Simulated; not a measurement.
Reactions of C₄H₂F₄ (`FC=C(F)C(F)=CF`).

Calculated with an electronic-structure code (gas phase, PBE0-D4/def2-TZVP geometries, no zero-point term in ΔE). CCSD(T)/CBS adds triple-zeta CCSD(T) − MP2 to the extrapolated MP2 energy (def2 sets, frozen cores). This one scheme is used for every species, atoms too. For atomizations the MP2-based limit and the directly extrapolated one differ by several kJ/mol either way, and by 10 to 25 for some Ge, Se and Sn compounds, so smaller differences from it don't rank the levels. Double bonds are as drawn, so ΔE can hold a change between cis and trans. Functionals use def2-TZVPP. B3LYP here is the variant with VWN-RPA as its local correlation; programs differ in this. Open shells (•) are unrestricted, without spin–orbit coupling. Spin–orbit coupling would lower the free atoms: a little for C, F. Each species was taken in one conformer, which may not be the lowest.

```csv
reaction,CCSD(T)/CBS(def2) (kJ/mol)
`F/C=C(F)/C(F)=C/F` → `FC(F)=CC=C(F)F`,-68
`F/C=C(F)/C(F)=C/F` → `FC1=C(F)[C@@H](F)[C@@H]1F`,-4
`F/C=C(F)/C(F)=C/F` → `F/C=C/C(F)=C(F)F`,-22
`F/C=C(F)/C(F)=C/F` + H₂ → `F/C=C/C(F)=C\F` + H–F,?
`F/C=C(F)/C(F)=C/F` + `C[SiH3]` → `C[SiH2]/C(F)=C\F` + `F/C=C/F`,?
`F/C=C(F)/C(F)=C/F` + H₂ → `C=C(F)/C(F)=C/F` + H–F,-129
`F/C=C(F)/C(F)=C/F` + H–F → `FC=C(F)F` + `F/C=C/F`,76
`F/C=C(F)/C(F)=C/F` + CH₃OH → `CO/C(F)=C/F` + `F/C=C/F`,37
`F/C=C(F)/C(F)=C/F` → `F/C=C(/F)C=C(F)F`,-31
`F/C=C(F)/C(F)=C/F` → 4 C• + 4 F• + 2 H•,?
```

**Question.** Fill in the missing values. (Best estimate.)

**Answer.** The program gave: `F/C=C(F)/C(F)=C/F` + H₂ → `F/C=C/C(F)=C\F` + H–F: -126.8 kJ/mol; `F/C=C(F)/C(F)=C/F` + `C[SiH3]` → `C[SiH2]/C(F)=C\F` + `F/C=C/F`: -8.0 kJ/mol; `F/C=C(F)/C(F)=C/F` → 4 C• + 4 F• + 2 H•: +4320.8 kJ/mol.

Largest T1 diagnostic: 0.013, for `F/C=C(/F)C=C(F)F`.

Wall times of runs on species here (2 to 12 atoms): PBE0-D4/def2-TZVPP single point (15 runs), 0.05 to 4 s each; PBE0-D4/def2-TZVP relaxation (15 runs), 0.15 s to 2.2 min each; PBE0-D4/def2-TZVP vibrational analysis (13 runs), 0.15 s to 4 min each; CCSD(T)/def2-TZVPP single point (15 runs), 0.1 s to 11 min each. They ran on 2 to 8 threads of various AMD EPYC, Arm Neoverse and Intel Xeon processors (where recorded). Some hosts were shared, and the program was a development build.
